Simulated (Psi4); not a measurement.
The Psi4 input:
```
memory 2 GB

molecule {
-1 1
  C     0.09443537    0.09844229    0.10070566
  H    -0.62720871   -0.62142525    0.62463322
  H     0.66399153   -0.60849894   -0.59880803
  H    -0.60339501    0.63927042   -0.63005917
}

set basis aug-cc-pvdz

energy('ccsd(t)')
print_variables()
```

**Question.** What is the computed nuclear repulsion energy (CCSD(T)/aug-cc-pVDZ run with Psi4)?

**Answer.** 9.2036 Eh

**Question.** Give the MP2 correlation energy at the level CCSD(T)/aug-cc-pVDZ.

**Answer.** -0.1877 Eh

**Question.** Predict the total energy from CCSD(T)/aug-cc-pVDZ.

**Answer.** -39.721979 Ha

A gas-phase anion may not be bound at this level; its values then depend on the basis.
